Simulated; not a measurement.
Kinetic energies: the exact non-interacting value of the Kohn-Sham orbitals and orbital-free approximations, in hartree. Species: Ra+ [Rn] 7s1; Be2+ [He]. All-electron calculation, non-relativistic Kohn-Sham, exchange-only PBE, spin-polarised, spherical densities, point nucleus. Program: a radial shooting solver on a logarithmic mesh with Libxc functionals. Every spin shell is full or empty, so the densities are truly spherical. Functionals are evaluated on that one density, not self-consistently.

functional,Ra+,Be2+
exact,23092.6,13.5740
Thomas-Fermi,22062,12.286
LC94,23102,13.738
APBEK,23107,13.723
revAPBEK,23137,13.843
Perdew 92,22944,13.798
Thakkar,22910,13.772
Pearson,22909,13.125
LKT,26640,21.862
PG1,25856,20.845
DePristo-Kress,23050,13.792
Ernzerhof,22988,14.285

Timing: of two timed runs behind this, the shorter took 0.07 s of wall time and the longer 0.33 s, on one thread (processor not recorded).
